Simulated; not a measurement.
Other settings, tried on CuCp(CO) (C₆H₅CuO).

```yaml
crystal:
  periodic: [false, false, false]
  atoms:
    - {symbol: Cu, position_ang: [0.004834, 0.003975, -1.052545]}
    - {symbol: C, position_ang: [0.998267, 0.692273, 0.787315]}
    - {symbol: C, position_ang: [0.968461, -0.742042, 0.780688]}
    - {symbol: C, position_ang: [-0.404864, -1.156883, 0.772714]}
    - {symbol: C, position_ang: [-1.223803, 0.021020, 0.774388]}
    - {symbol: C, position_ang: [-0.356637, 1.163858, 0.783410]}
    - {symbol: H, position_ang: [1.898860, 1.318390, 0.803831]}
    - {symbol: H, position_ang: [1.842239, -1.405194, 0.791304]}
    - {symbol: H, position_ang: [-0.765445, -2.192906, 0.776109]}
    - {symbol: H, position_ang: [-2.320538, 0.043795, 0.779218]}
    - {symbol: H, position_ang: [-0.673916, 2.213873, 0.796361]}
    - {symbol: C, position_ang: [0.013178, 0.015047, -2.818146]}
    - {symbol: O, position_ang: [0.019353, 0.024764, -3.974637]}
basis:
  gaussian: {orbitals: aug-cc-pVDZ}
hamiltonian: {xc: {name: HF}}
scf: {omitted_lower_state_checks: [starts]}
```

```sh
$ dft run in.yaml --threads 4 --pin off --events-out ev --progress --plain --max-ram 4787MiB
```

Output, abridged:

```
Functional definition: HF
3045 factors; their error is unknown
mean field evaluation 1: about -52886.7754 eV, gradient 7.5e1 eV
mean field evaluation 2: about -52879.3829 eV, gradient 1.4e2 eV
mean field evaluation 4: about -52896.9470 eV, gradient 6.5e0 eV
mean field evaluation 8: about -52897.0339 eV, gradient 1.2e-1 eV
mean field -52897.94208468 eV, -1943.9635160991 hartree, gradient 3.7e-5 eV, S^2 0.000000; 0 other end points of the search recorded, 0 dependent functions left out
reference -52897.94208468 eV, -1943.9635160991 hartree; 39, 39 occupied and 226, 226 virtual orbitals, 3045 factors
Total energy: -52897.94208468 eV, -1943.9635160991 hartree
Checks for a lower state left out: starts
```

Run time 12 s (4 threads of Intel Xeon on a shared host), peak host memory 0.95 GiB.
